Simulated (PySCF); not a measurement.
Compound: C5H4OS.
Structure used (GFN2-xTB), in Å, numbered top down from 1:
```
atom  x, y, z in Å
O1    -2.6864    0.5517    0.5622
C2    -1.8331   -0.2312    0.2268
C3    -0.4154    0.0698    0.0810
C4     0.5721   -0.8765   -0.3177
C5     1.8118   -0.3392   -0.3745
S6     1.8150    1.3322    0.0552
C7     0.1315    1.3073    0.3133
H8    -2.0836   -1.2856   -0.0050
H9     0.3496   -1.9029   -0.5472
H10    2.7344   -0.8142   -0.6422
H11   -0.3905    2.1913    0.6222
```

Computed, not measured: PBE0/pcSseg-1 in PySCF (dipole) on a GFN2-xTB geometry, gas phase.

Take the most abundant isotopes and a rigid rotor. The values belong to one conformer with, in the numbering `[O:1]=[CH:2][c:3]1[cH:4][cH:5][s:6][cH:7]1`, O1–C2–C3–C4 180°.

Problem. Give the principal moments of inertia and the rotational constants in cm⁻¹.

Solution. Ia = 82.93, Ib = 326.01, Ic = 408.94 u·Å²; 505379 MHz·u·Å²/I gives 6094, 1550 and 1236 MHz, that is A = 0.20326, B = 0.05171, C = 0.04122 cm⁻¹.

Problem. What kind of rotor is it?

Solution. An asymmetric top; Ray's κ = -0.871.

Problem. Is it planar, by Δ = Ic − Ia − Ib?

Solution. Planar: Δ = Ic − Ia − Ib = 0.00 u·Å². For a rigid frame Δ = −2 Σ m c², so it vanishes when all atoms lie in the ab plane; here none is more than 0.01 Å from it.

Problem. Which types of transition are allowed, and where do some lines up to J = 4 fall?

Solution. The dipole components are |μa| = 2.74 D, |μb| = 1.74 D, |μc| = 0.00 D; the mirror of this Cs structure is the ab plane, so μc vanishes by symmetry and there are no c-type lines. The squared components, which scale the intensities, stand as 1.00 : 0.40 (a : b). Some lines, for components of 0.1 D or more:

```json
{"type": "a", "branch": "Q", "J(Ka,Kc)": "1(1,0) ← 1(1,1)", "MHz": "314", "lower level (cm⁻¹)": "0.244"}
{"type": "b", "branch": "Q", "J(Ka,Kc)": "1(1,0) ← 1(0,1)", "MHz": "4858", "lower level (cm⁻¹)": "0.093"}
{"type": "a", "branch": "R", "J(Ka,Kc)": "2(1,2) ← 1(1,1)", "MHz": "5258", "lower level (cm⁻¹)": "0.244"}
{"type": "a", "branch": "R", "J(Ka,Kc)": "2(0,2) ← 1(0,1)", "MHz": "5556", "lower level (cm⁻¹)": "0.093"}
{"type": "a", "branch": "R", "J(Ka,Kc)": "2(1,1) ← 1(1,0)", "MHz": "5886", "lower level (cm⁻¹)": "0.255"}
{"type": "a", "branch": "R", "J(Ka,Kc)": "3(1,3) ← 2(1,2)", "MHz": "7877", "lower level (cm⁻¹)": "0.420"}
{"type": "a", "branch": "R", "J(Ka,Kc)": "3(2,2) ← 2(2,1)", "MHz": "8358", "lower level (cm⁻¹)": "0.906"}
{"type": "a", "branch": "R", "J(Ka,Kc)": "3(2,1) ← 2(2,0)", "MHz": "8421", "lower level (cm⁻¹)": "0.907"}
{"type": "a", "branch": "R", "J(Ka,Kc)": "3(1,2) ← 2(1,1)", "MHz": "8820", "lower level (cm⁻¹)": "0.451"}
{"type": "a", "branch": "R", "J(Ka,Kc)": "4(1,4) ← 3(1,3)", "MHz": "10485", "lower level (cm⁻¹)": "0.683"}
{"type": "a", "branch": "R", "J(Ka,Kc)": "4(0,4) ← 3(0,3)", "MHz": "10989", "lower level (cm⁻¹)": "0.555"}
{"type": "a", "branch": "R", "J(Ka,Kc)": "4(2,2) ← 3(2,1)", "MHz": "11287", "lower level (cm⁻¹)": "1.187"}
{"type": "b", "branch": "Q", "J(Ka,Kc)": "4(2,2) ← 4(1,3)", "MHz": "12795", "lower level (cm⁻¹)": "1.137"}
{"type": "b", "branch": "R", "J(Ka,Kc)": "4(1,4) ← 3(0,3)", "MHz": "14312", "lower level (cm⁻¹)": "0.555"}
{"type": "b", "branch": "Q", "J(Ka,Kc)": "2(2,1) ← 2(1,2)", "MHz": "14574", "lower level (cm⁻¹)": "0.420"}
{"type": "b", "branch": "Q", "J(Ka,Kc)": "3(2,2) ← 3(1,3)", "MHz": "15055", "lower level (cm⁻¹)": "0.683"}
{"type": "b", "branch": "Q", "J(Ka,Kc)": "4(2,3) ← 4(1,4)", "MHz": "15701", "lower level (cm⁻¹)": "1.032"}
{"type": "b", "branch": "R", "J(Ka,Kc)": "2(2,0) ← 1(1,1)", "MHz": "19847", "lower level (cm⁻¹)": "0.244"}
{"type": "b", "branch": "R", "J(Ka,Kc)": "3(2,2) ← 2(1,1)", "MHz": "21989", "lower level (cm⁻¹)": "0.451"}
{"type": "b", "branch": "R", "J(Ka,Kc)": "3(2,1) ← 2(1,2)", "MHz": "23010", "lower level (cm⁻¹)": "0.420"}
{"type": "b", "branch": "Q", "J(Ka,Kc)": "4(3,1) ← 4(2,2)", "MHz": "23325", "lower level (cm⁻¹)": "1.564"}
{"type": "b", "branch": "R", "J(Ka,Kc)": "4(2,3) ← 3(1,2)", "MHz": "24301", "lower level (cm⁻¹)": "0.746"}
{"type": "b", "branch": "R", "J(Ka,Kc)": "3(3,1) ← 2(2,0)", "MHz": "31855", "lower level (cm⁻¹)": "0.907"}
{"type": "b", "branch": "R", "J(Ka,Kc)": "3(3,0) ← 2(2,1)", "MHz": "31872", "lower level (cm⁻¹)": "0.906"}
{"type": "b", "branch": "R", "J(Ka,Kc)": "4(3,2) ← 3(2,1)", "MHz": "34609", "lower level (cm⁻¹)": "1.187"}
{"type": "b", "branch": "R", "J(Ka,Kc)": "4(3,1) ← 3(2,2)", "MHz": "34691", "lower level (cm⁻¹)": "1.185"}
{"type": "b", "branch": "R", "J(Ka,Kc)": "4(4,1) ← 3(3,0)", "MHz": "44051", "lower level (cm⁻¹)": "1.969"}
{"type": "b", "branch": "R", "J(Ka,Kc)": "4(4,0) ← 3(3,1)", "MHz": "44052", "lower level (cm⁻¹)": "1.969"}
```

Whether it is a minimum is left open (no frequencies). These are rigid-rotor constants of the computed structure; measured ground-state constants (B0) also hold zero-point vibration.

The PBE0/pcSseg-1 NMR shielding run behind this (11 atoms in its input) took 12 s of wall time on one thread (processor not recorded).
